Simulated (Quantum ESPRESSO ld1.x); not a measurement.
Fm XCII, 9 electrons, occupied as [He] 2s2 2p5.

Calculated with ld1.x of Quantum ESPRESSO 7.5: Dirac Kohn-Sham, PBEsol, spin-unpolarised, spherical densities, point nucleus; open shells are shared between the two j in proportion to 2j + 1.

Energy parts (eV):
part                    energy
total                  -571757
kinetic                 806316
electron-nucleus      -1401018
Hartree                  28083
exchange-correlation     -5138

Orbitals (lengths in bohr, moments of r in powers of bohr; r(90%) holds 90 % of the orbital's charge):
orbital,occ.,eigenvalue (eV),<r^4>,r(90%)
1s1/2,2,-153360,1.221e-07,0.0224
2s1/2,2,-37484.7,0.00001472,0.0773
2p1/2,1.66667,-36777.8,8.078e-06,0.0662
2p3/2,3.33333,-30670.6,0.00001735,0.0804

The highest occupied level is 2p3/2 at -30671 eV. Summed over all electrons, <r^2> = 0.01931 bohr^2, which gives a Langevin (diamagnetic) susceptibility term of -0.0153 x 10^-6 cm^3/mol.

Run time: the run behind this took 0.56 s on one thread (processor not recorded).
